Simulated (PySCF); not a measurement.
Computed spectra and the visible range. Vertical TDDFT excitations of isolated species (PySCF; the level stands beside each; core orbitals frozen in the response), one conformer each, no solvent. Atoms past krypton carry core potentials; spin–orbit coupling is left out.

1. `CC(=O)/P=P\C(F)(F)F` (C3H3F3OP2)
2. `N#CC=C=O` (C3HNO)
3. `C=C/P=C/C` (C4H7P)
4. `C[C@@H](C#N)[Si](F)(F)F` (C3H4F3NSi)
5. `C=P/C=C\C` (C4H7P)
6. `C[CH2][In]([NH2])[CH2]C` (C4H12InN)
7. `[SiH2]=S` (H2SSi)
8. `FBr` (BrF)

Q: For which of them does the calculation put a singlet between 380 and 750 nm?

A: 1 and 7.

1. (B3LYP/def2-SVPD on a GFN2-xTB geometry) 483 nm (f 0.002); 335 nm (f 0.000); 318 nm (f 0.003); 287 nm (f 0.084); 257 nm (f 0.017). S1 lies in the visible range (380 to 750 nm), at 483 nm, f = 0.0024; light of that wavelength is blue to green-blue, and its complementary colour is yellow to orange; a Tamm–Dancoff triplet lies at 608 nm, without intensity as long as spin–orbit coupling is left out.
2. (B3LYP/def2-SVPD on a GFN2-xTB geometry) 341 nm (f 0.000); 199 nm (f 0.010); 194 nm (f 0.003); 187 nm (f 0.114); 182 nm (f 0.002). No computed singlet lies in the visible range (380 to 750 nm); the lowest, at 341 nm, stands 0.37 eV above its violet end (3.26 eV).
3. (B3LYP/def2-SVPD on a GFN2-xTB geometry) 271 nm (f 0.006); 258 nm (f 0.395); 218 nm (f 0.041); 208 nm (f 0.003); 197 nm (f 0.000).
4. (B3LYP/def2-SVPD on a GFN2-xTB geometry) 163 nm (f 0.003); 158 nm (f 0.006); 157 nm (f 0.014); 152 nm (f 0.003); 148 nm (f 0.023).
5. (CAM-B3LYP/def2-SVPD on a GFN2-xTB geometry) 277 nm (f 0.007); 251 nm (f 0.355); 192 nm (f 0.026); 185 nm (f 0.009); 184 nm (f 0.004).
6. (CAM-B3LYP/def2-SVPD on a PBE0-D3(BJ)/def2-SVP geometry) 244 nm (f 0.000); 233 nm (f 0.060); 220 nm (f 0.065); 216 nm (f 0.162); 197 nm (f 0.022).
7. (CAM-B3LYP/def2-SVPD on a PBE0-D3(BJ)/def2-SVP geometry) 410 nm (f 0.000); 253 nm (f 0.109); 218 nm (f 0.000); 214 nm (f 0.049); 186 nm (f 0.067). S1 lies in the visible range (380 to 750 nm), at 410 nm, dark in the vertical dipole picture (f under 0.0005); light of that wavelength is violet, and its complementary colour is yellow-green.
8. (CAM-B3LYP/aug-cc-pVTZ on a PBE0-D3(BJ)/def2-TZVP geometry) 361 nm (f 0.000 summed over 2 states); 161 nm (f 0.003 summed over 2 states); 153 nm (f 0.202 summed over 2 states); 134 nm (f 0.000 summed over 2 states); 134 nm (f 0.000) [of 10 roots; the last level is left out, as the window may have cut its degenerate partner]. No computed singlet lies in the visible range (380 to 750 nm); the lowest, at 361 nm, stands 0.17 eV above its violet end (3.26 eV); a Tamm–Dancoff triplet lies at 500 nm, without intensity as long as spin–orbit coupling is left out.

Wall-clock times: TDDFT CAM-B3LYP/aug-cc-pVTZ (2 atoms), 5.8 s; TDDFT CAM-B3LYP/def2-SVPD (3 runs, 4 to 18 atoms), 2.8 s to 2.8 min each; TDDFT B3LYP/def2-SVPD (4 runs, 6 to 12 atoms), 6.1 s to 1.9 min each. They ran on one thread of various Arm Neoverse and Intel Xeon processors (where recorded). This isn't a like-for-like benchmark. Some hosts were shared with other jobs, which can slow a run.
